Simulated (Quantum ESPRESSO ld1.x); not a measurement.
All-electron atom: the einsteinium ion Es+ in [Rn] 5f11 7s1 (the NIST ground configuration). All-electron calculation, Dirac Kohn-Sham, LDA (Slater exchange, Perdew-Zunger correlation), spin-unpolarised, spherical densities, point nucleus; open shells fill j = l - 1/2 first. Program: ld1.x of Quantum ESPRESSO 7.5.

Radial electron density D(r) = 4 pi r^2 rho(r):

r (bohr),D(r) (e/bohr)
0.003686,125.3
0.004396,138.9
0.005284,150.7
0.006351,158.4
0.007573,160.9
0.009103,158.3
0.01086,151.9
0.01305,144.0
0.01556,139.3
0.0187,141.9
0.0223,153.4
0.02681,172.0
0.03196,188.7
0.03842,195.0
0.04582,186.2
0.05507,168.5
0.0662,158.8
0.07894,168.0
0.09488,187.4
0.1131,191.0
0.136,165.9
0.1622,134.2
0.1949,125.3
0.2324,138.9
0.2794,140.4
0.3332,111.6
0.4005,72.70
0.4814,53.03
0.574,49.94
0.69,45.86
0.8227,36.38
0.9889,26.13
1.179,18.94
1.417,13.17
1.69,8.441
2.032,4.623
2.423,2.338
2.912,1.121
3.473,0.5835
4.174,0.2948
5.017,0.1276
5.983,0.04371
7.191,0.009805
8.575,0.001531
10.31,0.0001308

D(r) has 4 maxima, at r = 0.00757, 0.0378, 0.106, 0.258 bohr, and minima at 0.0162, 0.0662, 0.186 bohr, inside which lie 2.11, 10.77, 30.19 electrons.

Run time: the calculation behind this needed 1.4 s of wall time on one thread (processor not recorded).
